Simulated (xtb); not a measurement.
Intended: H₅GeSi (SMILES [SiH2][GeH3]), doublet, geometry from GFN2-xTB, atoms displaced at random by about 0.06 Å a coordinate, GFN2-xTB (xtb).

Here is a job for xtb.
```
$ xtb mol.xyz --gfn 2 --chrg 0 --uhf 1 --ohess --alpb hxane --json

# file mol.xyz
7

Si     1.52239421    -0.08951802     0.20141067
Ge    -0.64228405    -0.02002386    -0.05456146
H      2.36550544     1.04154629    -0.21686267
H      2.11551986    -1.33247961    -0.22446256
H     -1.51149546    -0.28685427     1.06784362
H     -1.24595363     1.42562269    -0.27255794
H     -1.40090040    -0.68343201    -1.20903628
```

The log (banner, timings and long lists left out):

```
   ID    Z sym.   atoms
    1   14 Si     1
    2   32 Ge     2
    3    1 H      3-7

           -------------------------------------------------
          |                Calculation Setup                |
           -------------------------------------------------

########################################################################
[ERROR] Program stopped due to fatal error
-2- Could not setup defaults
-1- solv_model_loadInternalParam: solvent: 'hxane' is not parametrized
########################################################################
```

Q: Find the mistake and give the fix.

A: The solvent name is misspelt. The program stops before any SCF cycle: `-1- solv_model_loadInternalParam: solvent: 'hxane' is not parametrized`. Mend: a solvent from the ALPB list, or none as in the mended run.
```diff
-$ xtb mol.xyz --gfn 2 --chrg 0 --uhf 1 --ohess --alpb hxane --json
+$ xtb mol.xyz --gfn 2 --chrg 0 --uhf 1 --ohess --json
```
The mended run converges to -6.14278 Eh, at a structure with one imaginary frequency (42i cm⁻¹): a saddle point, not a minimum.
